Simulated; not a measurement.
The gadolinium ion Gd10+, 54 electrons, occupied as [Kr] 4d10 4f(5/2: 4, 7/2: 0) 5s2 5p(1/2: 2, 3/2: 0) (not the ground configuration). Calculated with a radial shooting solver on a logarithmic mesh with Libxc functionals: Dirac Kohn-Sham, BLYP, spin-unpolarised, spherical densities, finite nucleus; Fermi nuclear charge, rms radius 5.1569 fm.

X-ray form factor f0, the Fourier transform of the density (f0(0) = 54):

sin(theta)/lambda (1/angstrom),f0 (electrons)
0.05,53.681
0.1,52.752
0.15,51.287
0.2,49.394
0.25,47.201
0.3,44.834
0.4,39.997
0.5,35.485
0.6,31.536
0.8,25.348
1,21.051
1.25,17.577
1.5,15.271
2,11.647

Timing: the calculation behind this took 0.13 s of wall time on one thread (processor not recorded).
